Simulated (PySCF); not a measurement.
A side-by-side comparison of computed properties.

First species: C4H9FO2Si.
Z-matrix (Å and degrees, GFN2-xTB geometry), rows numbered from 1:
```
C 
O   1  1.4113
C   2  1.3864  1  114.36
C   3  1.5330  2  107.99  1  -176.62
C   4  1.5262  3  107.73  2   -81.95
F   5  1.3873  4  110.25  3    93.78
Si  5  1.9259  4  102.64  3   -24.17
O   3  1.4058  2  111.48  1    64.37
H   1  1.0936  2  111.11  3   -58.55
H   1  1.0966  2  110.59  3    62.84
H   1  1.0873  2  106.12  3  -178.06
H   3  1.1046  2  110.61  1   -53.49
H   4  1.0889  3  108.81  2   159.38
H   4  1.0889  3  109.50  2    39.13
H   5  1.0935  4  111.21  3  -150.36
H   7  1.4556  5  110.29  4   121.42
H   7  1.4543  5  114.07  4  -103.99
```

Second species: C6H7F3OS.
SMILES: `O=C1CCSC[C@@H]1C(F)(F)F`

Levels: PBE0/pcSseg-1 for HOMO energy, LUMO energy and HOMO–LUMO gap. Geometries: GFN2-xTB. Each structure is a single optimised conformer of the isolated species, non-relativistic unless stated; the electronic structure was computed with PySCF and density fitting.

Values for the first species:

| Property | Result |
| --- | --- |
| HOMO energy | -7.93 eV |
| LUMO energy | 0.42 eV |
| HOMO–LUMO gap | 8.35 eV |

Question: Estimate the same properties for the second species, and the change in each.

Answer: 
| property | first | second | second less first |
| --- | --- | --- | --- |
| HOMO energy | -7.93 eV | -7.13 eV | +0.80 eV |
| LUMO energy | 0.42 eV | -1.15 eV | -1.57 eV |
| HOMO–LUMO gap | 8.35 eV | 5.98 eV | -2.37 eV |

Run times: of two timed runs behind this (PBE0/pcSseg-1 NMR shielding; inputs of 17 to 18 atoms), the shorter needed 34 s of wall time and the longer 82 s, on one thread of Arm Neoverse N1 (where recorded). Some hosts were shared with other jobs.
